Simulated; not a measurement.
## Molecular dynamics of C₂H₆STe

Input file:

```yaml
crystal:
  periodic: [false, false, false]
  atoms:
    - { symbol: C, position_ang: [-0.463796, 1.153632, 0.021412] }
    - { symbol: C, position_ang: [-0.048601, -0.310987, -0.040015] }
    - { symbol: S, position_ang: [1.555706, -0.569781, -0.865471] }
    - { symbol: Te, position_ang: [0.053608, -1.13048, 1.981547] }
    - { symbol: H, position_ang: [0.268084, 1.752191, 0.564794] }
    - { symbol: H, position_ang: [-0.541226, 1.56342, -0.987695] }
    - { symbol: H, position_ang: [-1.43704, 1.265607, 0.502904] }
    - { symbol: H, position_ang: [-0.804157, -0.900107, -0.551325] }
    - { symbol: H, position_ang: [1.170589, -0.203223, -2.093315] }
    - { symbol: H, position_ang: [0.330032, -2.671572, 1.470064] }
basis:
  gaussian: { orbitals: def2-SVP }
hamiltonian:
  xc: hf
md:
  timestep: 0.5
  n_steps: 266
  ensemble: nve
  temperature: 700.0
  initial_velocities: maxwell_boltzmann
  seed: 329386
  masses: [{ species: H, mass: 3.016 }]
```

Launched with:

```bash
$ dft run input.yaml --threads 2 --pin off --max-ram 3072MiB --backend cpu --events-out ev --progress --plain --runs-dir out
```

It starts from a relaxed structure.

Output, in part (one step line in 5, the closing report, with atoms numbered from 0):

```
md step     0: t =     0.00 fs  T =   700.0 K  F+E_penalty+E_count = -20232.90871956 eV  E_kin = 0.723856 eV  conserved = -20232.18486356 eV  (38 SCF iters)
md step     5: t =     2.50 fs  T =   567.5 K  F+E_penalty+E_count = -20232.77098528 eV  E_kin = 0.586878 eV  conserved = -20232.18410745 eV  (35 SCF iters)
md step    10: t =     5.00 fs  T =   408.9 K  F+E_penalty+E_count = -20232.60623223 eV  E_kin = 0.422833 eV  conserved = -20232.18339901 eV  (30 SCF iters)
md step    15: t =     7.50 fs  T =   449.0 K  F+E_penalty+E_count = -20232.64841528 eV  E_kin = 0.464317 eV  conserved = -20232.18409791 eV  (38 SCF iters)
md step    20: t =    10.00 fs  T =   482.6 K  F+E_penalty+E_count = -20232.68351891 eV  E_kin = 0.499042 eV  conserved = -20232.18447669 eV  (39 SCF iters)
md step    25: t =    12.50 fs  T =   398.7 K  F+E_penalty+E_count = -20232.59604695 eV  E_kin = 0.412309 eV  conserved = -20232.18373811 eV  (39 SCF iters)
md step    30: t =    15.00 fs  T =   380.2 K  F+E_penalty+E_count = -20232.57727042 eV  E_kin = 0.393121 eV  conserved = -20232.18414937 eV  (39 SCF iters)
md step    35: t =    17.50 fs  T =   332.2 K  F+E_penalty+E_count = -20232.52769946 eV  E_kin = 0.343538 eV  conserved = -20232.18416115 eV  (29 SCF iters)
md step    40: t =    20.00 fs  T =   247.4 K  F+E_penalty+E_count = -20232.43938656 eV  E_kin = 0.255859 eV  conserved = -20232.18352739 eV  (28 SCF iters)
md step    45: t =    22.50 fs  T =   302.7 K  F+E_penalty+E_count = -20232.49694379 eV  E_kin = 0.313040 eV  conserved = -20232.18390374 eV  (38 SCF iters)
md step    50: t =    25.00 fs  T =   383.3 K  F+E_penalty+E_count = -20232.58094540 eV  E_kin = 0.396391 eV  conserved = -20232.18455432 eV  (38 SCF iters)
md step    55: t =    27.50 fs  T =   302.1 K  F+E_penalty+E_count = -20232.49639901 eV  E_kin = 0.312394 eV  conserved = -20232.18400538 eV  (37 SCF iters)
md step    60: t =    30.00 fs  T =   236.4 K  F+E_penalty+E_count = -20232.42807395 eV  E_kin = 0.244506 eV  conserved = -20232.18356842 eV  (38 SCF iters)
md step    65: t =    32.50 fs  T =   316.4 K  F+E_penalty+E_count = -20232.51137901 eV  E_kin = 0.327141 eV  conserved = -20232.18423810 eV  (38 SCF iters)
md step    70: t =    35.00 fs  T =   357.9 K  F+E_penalty+E_count = -20232.55422635 eV  E_kin = 0.370107 eV  conserved = -20232.18411928 eV  (38 SCF iters)
md step    75: t =    37.50 fs  T =   366.3 K  F+E_penalty+E_count = -20232.56272084 eV  E_kin = 0.378756 eV  conserved = -20232.18396519 eV  (37 SCF iters)
md step    80: t =    40.00 fs  T =   371.3 K  F+E_penalty+E_count = -20232.56832478 eV  E_kin = 0.383993 eV  conserved = -20232.18433205 eV  (37 SCF iters)
md step    85: t =    42.50 fs  T =   273.5 K  F+E_penalty+E_count = -20232.46688026 eV  E_kin = 0.282858 eV  conserved = -20232.18402214 eV  (38 SCF iters)
md step    90: t =    45.00 fs  T =   190.7 K  F+E_penalty+E_count = -20232.38061416 eV  E_kin = 0.197251 eV  conserved = -20232.18336352 eV  (29 SCF iters)
md step    95: t =    47.50 fs  T =   299.8 K  F+E_penalty+E_count = -20232.49424328 eV  E_kin = 0.310036 eV  conserved = -20232.18420742 eV  (35 SCF iters)
md step   100: t =    50.00 fs  T =   363.4 K  F+E_penalty+E_count = -20232.56029663 eV  E_kin = 0.375829 eV  conserved = -20232.18446807 eV  (36 SCF iters)
md step   105: t =    52.50 fs  T =   284.8 K  F+E_penalty+E_count = -20232.47837074 eV  E_kin = 0.294457 eV  conserved = -20232.18391349 eV  (35 SCF iters)
md step   110: t =    55.00 fs  T =   233.8 K  F+E_penalty+E_count = -20232.42564161 eV  E_kin = 0.241728 eV  conserved = -20232.18391410 eV  (35 SCF iters)
md step   115: t =    57.50 fs  T =   228.6 K  F+E_penalty+E_count = -20232.42056017 eV  E_kin = 0.236389 eV  conserved = -20232.18417143 eV  (28 SCF iters)
md step   120: t =    60.00 fs  T =   202.7 K  F+E_penalty+E_count = -20232.39350009 eV  E_kin = 0.209609 eV  conserved = -20232.18389090 eV  (36 SCF iters)
md step   125: t =    62.50 fs  T =   226.7 K  F+E_penalty+E_count = -20232.41846145 eV  E_kin = 0.234442 eV  conserved = -20232.18401929 eV  (37 SCF iters)
md step   130: t =    65.00 fs  T =   249.5 K  F+E_penalty+E_count = -20232.44232950 eV  E_kin = 0.257982 eV  conserved = -20232.18434790 eV  (39 SCF iters)
md step   135: t =    67.50 fs  T =   179.8 K  F+E_penalty+E_count = -20232.36966907 eV  E_kin = 0.185953 eV  conserved = -20232.18371631 eV  (29 SCF iters)
md step   140: t =    70.00 fs  T =   200.5 K  F+E_penalty+E_count = -20232.39094446 eV  E_kin = 0.207357 eV  conserved = -20232.18358762 eV  (30 SCF iters)
md step   145: t =    72.50 fs  T =   346.6 K  F+E_penalty+E_count = -20232.54270117 eV  E_kin = 0.358377 eV  conserved = -20232.18432443 eV  (38 SCF iters)
md step   150: t =    75.00 fs  T =   400.1 K  F+E_penalty+E_count = -20232.59797248 eV  E_kin = 0.413712 eV  conserved = -20232.18426063 eV  (35 SCF iters)
md step   155: t =    77.50 fs  T =   374.3 K  F+E_penalty+E_count = -20232.57097134 eV  E_kin = 0.387092 eV  conserved = -20232.18387954 eV  (36 SCF iters)
md step   160: t =    80.00 fs  T =   382.2 K  F+E_penalty+E_count = -20232.57937697 eV  E_kin = 0.395200 eV  conserved = -20232.18417744 eV  (36 SCF iters)
md step   165: t =    82.50 fs  T =   369.7 K  F+E_penalty+E_count = -20232.56620326 eV  E_kin = 0.382325 eV  conserved = -20232.18387862 eV  (29 SCF iters)
md step   170: t =    85.00 fs  T =   415.8 K  F+E_penalty+E_count = -20232.61374615 eV  E_kin = 0.429956 eV  conserved = -20232.18379010 eV  (36 SCF iters)
md step   175: t =    87.50 fs  T =   531.9 K  F+E_penalty+E_count = -20232.73442583 eV  E_kin = 0.549988 eV  conserved = -20232.18443772 eV  (37 SCF iters)
md step   180: t =    90.00 fs  T =   509.5 K  F+E_penalty+E_count = -20232.71140446 eV  E_kin = 0.526913 eV  conserved = -20232.18449173 eV  (37 SCF iters)
md step   185: t =    92.50 fs  T =   336.5 K  F+E_penalty+E_count = -20232.53152841 eV  E_kin = 0.347941 eV  conserved = -20232.18358755 eV  (29 SCF iters)
md step   190: t =    95.00 fs  T =   284.2 K  F+E_penalty+E_count = -20232.47747599 eV  E_kin = 0.293838 eV  conserved = -20232.18363782 eV  (29 SCF iters)
md step   195: t =    97.50 fs  T =   354.2 K  F+E_penalty+E_count = -20232.55047653 eV  E_kin = 0.366305 eV  conserved = -20232.18417202 eV  (38 SCF iters)
md step   200: t =   100.00 fs  T =   380.4 K  F+E_penalty+E_count = -20232.57743410 eV  E_kin = 0.393413 eV  conserved = -20232.18402071 eV  (38 SCF iters)
md step   205: t =   102.50 fs  T =   389.4 K  F+E_penalty+E_count = -20232.58667927 eV  E_kin = 0.402646 eV  conserved = -20232.18403282 eV  (38 SCF iters)
md step   210: t =   105.00 fs  T =   377.9 K  F+E_penalty+E_count = -20232.57514928 eV  E_kin = 0.390817 eV  conserved = -20232.18433216 eV  (38 SCF iters)
md step   215: t =   107.50 fs  T =   293.7 K  F+E_penalty+E_count = -20232.48740972 eV  E_kin = 0.303683 eV  conserved = -20232.18372673 eV  (29 SCF iters)
md step   220: t =   110.00 fs  T =   318.2 K  F+E_penalty+E_count = -20232.51271129 eV  E_kin = 0.328998 eV  conserved = -20232.18371282 eV  (37 SCF iters)
md step   225: t =   112.50 fs  T =   444.5 K  F+E_penalty+E_count = -20232.64419130 eV  E_kin = 0.459653 eV  conserved = -20232.18453810 eV  (37 SCF iters)
md step   230: t =   115.00 fs  T =   418.4 K  F+E_penalty+E_count = -20232.61691866 eV  E_kin = 0.432647 eV  conserved = -20232.18427161 eV  (37 SCF iters)
md step   235: t =   117.50 fs  T =   302.5 K  F+E_penalty+E_count = -20232.49640664 eV  E_kin = 0.312826 eV  conserved = -20232.18358048 eV  (39 SCF iters)
md step   240: t =   120.00 fs  T =   310.7 K  F+E_penalty+E_count = -20232.50504664 eV  E_kin = 0.321246 eV  conserved = -20232.18380049 eV  (30 SCF iters)
md step   245: t =   122.50 fs  T =   384.9 K  F+E_penalty+E_count = -20232.58220160 eV  E_kin = 0.397991 eV  conserved = -20232.18421091 eV  (37 SCF iters)
md step   250: t =   125.00 fs  T =   403.5 K  F+E_penalty+E_count = -20232.60119678 eV  E_kin = 0.417270 eV  conserved = -20232.18392717 eV  (36 SCF iters)
md step   255: t =   127.50 fs  T =   419.2 K  F+E_penalty+E_count = -20232.61777802 eV  E_kin = 0.433477 eV  conserved = -20232.18430102 eV  (35 SCF iters)
md step   260: t =   130.00 fs  T =   339.5 K  F+E_penalty+E_count = -20232.53538796 eV  E_kin = 0.351058 eV  conserved = -20232.18432985 eV  (35 SCF iters)
md step   265: t =   132.50 fs  T =   181.1 K  F+E_penalty+E_count = -20232.37079378 eV  E_kin = 0.187294 eV  conserved = -20232.18349970 eV  (29 SCF iters)
md step   266: t =   133.00 fs  T =   164.7 K  F+E_penalty+E_count = -20232.35369608 eV  E_kin = 0.170293 eV  conserved = -20232.18340290 eV  (37 SCF iters)
Total energy: -20232.35369608 eV, -743.5252843492 hartree
Atom 0 at    -0.404398     1.195547     0.067455 Å, force    -1.228069     1.084099    -2.091108 eV/Å
Atom 1 at    -0.075422    -0.259734    -0.020109 Å, force    -1.007453    -1.243449     0.848184 eV/Å
Atom 2 at     1.495478    -0.630835    -0.705261 Å, force     0.805735     0.152103    -2.098000 eV/Å
Atom 3 at     0.049995    -1.135956     1.927303 Å, force    -1.929426     1.672186     2.234524 eV/Å
Atom 4 at     0.432861     1.825309     0.335808 Å, force     0.375726    -0.039539    -0.166831 eV/Å
Atom 5 at    -0.861042     1.523440    -0.922008 Å, force     1.036217    -0.169620     0.966519 eV/Å
Atom 6 at    -1.188345     1.437313     0.749483 Å, force    -0.725616    -0.181001     0.884936 eV/Å
Atom 7 at    -0.857857    -0.883327    -0.488720 Å, force     0.413583     0.811127    -0.057830 eV/Å
Atom 8 at     1.093575    -0.339806    -1.966370 Å, force     0.629536    -0.128975     0.191890 eV/Å
Atom 9 at     1.030442    -2.246985     1.526500 Å, force     1.629767    -1.956931    -0.712285 eV/Å
Dipole moment:    -0.238140     0.127816    -0.285305 e Å
```

The run went to its last step. The conserved energy stayed within 0.15 meV per atom of its start (net change 0.15 meV per atom), so the integration is sound. Over the second half the temperature averaged 0.51 of the 700 K drawn at the start: a run that starts near a minimum puts about half its kinetic energy into the potential. A run of 0.13 ps of so small a system gives no equilibrium averages.

The same pairs are bonded in the first frame and the last. Pairs count as bonded within 1.25 times the sum of covalent radii (0.12 Å more for H–H).

Last frame:

```xyz
10
Properties=species:S:1:pos:R:3
C -0.404 1.196 0.068
C -0.075 -0.260 -0.020
S 1.496 -0.631 -0.705
Te 0.050 -1.136 1.927
H 0.433 1.825 0.336
H -0.861 1.523 -0.922
H -1.188 1.437 0.750
H -0.858 -0.883 -0.489
H 1.094 -0.340 -1.966
H 1.030 -2.247 1.526
```

Run time: 12 min on 2 threads of Arm Neoverse N1, on a shared host, peak memory 0.23 GiB.
